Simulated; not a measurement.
Consider the ligand exchange at a Ga–C bond: `[CH3][Ga]([F])[F]` + NH₃ → `[NH2][Ga]([F])[F]` + CH₄.

Isolated molecules relaxed with PBE0-D4/def2-TZVP; ΔE leaves out vibrations. CCSD(T)/CBS is the MP2 limit (def2-TZVPP, def2-QZVPP) plus CCSD(T) − MP2 in def2-TZVPP, frozen cores. This one scheme is used for every species. Functionals use def2-TZVPP. For Ga outer-core shells are correlated without core-valence functions, which leaves a few kJ/mol of doubt a bond. Scalar relativity is left out up to krypton. Each species was taken in one conformer, which may not be the lowest.

| level | ΔE (eV) |
| --- | --- |
| BLYP | -0.32 |
| MP2/def2-QZVPP | -0.38 |

Question: What does CCSD(T)/CBS give? (Estimate.)

Answer: Computed: -0.35 eV. The listed levels differ from it by 0.03, -0.03 eV.

Largest T1 diagnostic among the species: 0.014.

In def2-TZVPP, CCSD(T) changes the Hartree–Fock value by +0.09 eV (the triples alone add +0.01 eV) and MP2 changes it by +0.08 eV. Leaving LDA and LC-ωPBE aside and taking each functional with its dispersion term where it has one, the values, not all of them listed here, spread over 0.11 eV, from BHLYP-D4 to PBE-D4.

CCSD(T)/CBS has its own doubt, a few kJ/mol and more with outer-core shells, so smaller differences from it don't rank the levels.

Wall times of runs on species here (4 to 7 atoms): PBE0-D4/def2-TZVPP single point (4 runs), 0.25 to 3.3 s each; PBE0-D4/def2-TZVP vibrational analysis (4 runs), 1.7 s to 1.8 min each. They ran on 2 to 4 threads of AMD EPYC 7R13 (where recorded). Some hosts were shared, so the times are rough. The program was a development build.
